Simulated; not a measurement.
All-electron atom: Bi in [Hg] 6p3.

Method: non-relativistic Kohn-Sham, PBE, spin-polarised, spherical densities, point nucleus; open shells are filled with parallel spins first (spin-orbit coupling, left out, can overturn this in heavy ions); relativity is left out, which matters for an element this heavy; computed with a radial shooting solver on a logarithmic mesh with Libxc functionals.

Energy parts (eV):
part                       energy
total                  -546930.14
kinetic                 546805.01
electron-nucleus      -1301119.85
Hartree                 217450.46
exchange-correlation    -10065.75

Orbitals (lengths in bohr, moments of r in powers of bohr; r(max) is where P^2 peaks):
| orbital | occ. | eigenvalue (eV) | r(max) | <1/r> |
|---|---|---|---|---|
| 1s up | 1 | -81022.55 | 0.01210 | 82.45 |
| 1s down | 1 | -81022.52 | 0.01210 | 82.45 |
| 2s up | 1 | -13692.77 | 0.06568 | 19.45 |
| 2s down | 1 | -13692.76 | 0.06568 | 19.45 |
| 2p up | 3 | -13192.62 | 0.05091 | 19.49 |
| 2p down | 3 | -13192.60 | 0.05091 | 19.49 |
| 3s up | 1 | -3283.383 | 0.1788 | 7.577 |
| 3s down | 1 | -3283.366 | 0.1788 | 7.577 |
| 3p up | 3 | -3044.730 | 0.1680 | 7.535 |
| 3p down | 3 | -3044.707 | 0.1680 | 7.535 |
| 3d up | 5 | -2599.276 | 0.1316 | 7.473 |
| 3d down | 5 | -2599.256 | 0.1316 | 7.473 |
| 4s up | 1 | -737.6178 | 0.3961 | 3.349 |
| 4s down | 1 | -737.5829 | 0.3961 | 3.349 |
| 4p up | 3 | -632.2804 | 0.3943 | 3.264 |
| 4p down | 3 | -632.2425 | 0.3943 | 3.264 |
| 4d up | 5 | -437.5942 | 0.3847 | 3.093 |
| 4d down | 5 | -437.5539 | 0.3847 | 3.093 |
| 4f up | 7 | -173.1008 | 0.3376 | 2.790 |
| 4f down | 7 | -173.0562 | 0.3376 | 2.791 |
| 5s up | 1 | -125.3194 | 0.8562 | 1.443 |
| 5s down | 1 | -125.2158 | 0.8564 | 1.443 |
| 5p up | 3 | -89.4083 | 0.8981 | 1.338 |
| 5p down | 3 | -89.2957 | 0.8982 | 1.339 |
| 5d up | 5 | -30.8059 | 1.026 | 1.076 |
| 5d down | 5 | -30.5450 | 1.026 | 1.082 |
| 6s up | 1 | -11.9215 | 2.135 | 0.5108 |
| 6s down | 1 | -10.2342 | 2.097 | 0.5186 |
| 6p up | 3 | -5.3391 | 2.549 | 0.4086 |
| 6p down | 0 | -3.5686 | 2.525 | 0.4033 |

The highest occupied level is 6p up at -5.339 eV. Summed over all electrons, <r^2> = 79.08 bohr^2, which gives a Langevin (diamagnetic) susceptibility term of -62.6 x 10^-6 cm^3/mol. The electron density at the nucleus is 4.111e+05 e/bohr^3. Virial ratio -V/T = 2.00023.

Time and hardware: the run behind this took 0.3 s on one thread (processor not recorded).
